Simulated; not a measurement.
Task: The thorium ion Th+ is in [Rn] 5f(5/2: 1, 7/2: 0) 7s2. Method: Dirac Kohn-Sham, BLYP, spin-unpolarised, spherical densities, finite nucleus; Fermi nuclear charge, rms radius of each element as measured or else 0.836 A^(1/3) + 0.57 fm; computed with a radial shooting solver on a logarithmic mesh with Libxc functionals. Sub-shells are occupied by j as written (lower j first in brackets). One electron is removed from 6p3/2, 7s1/2, 6p1/2, 5f5/2 in turn, with full relaxation. Which removal costs least, and what does each cost?

Result: 7s1/2 12.189 eV; 5f5/2 13.779 eV; 6p3/2 31.013 eV; 6p1/2 39.004 eV. The 7s1/2 electron leaves first.

Cost: 5 timed runs behind this took 0.24 to 0.28 s of wall time each (median 0.26 s), on one thread (processor not recorded).
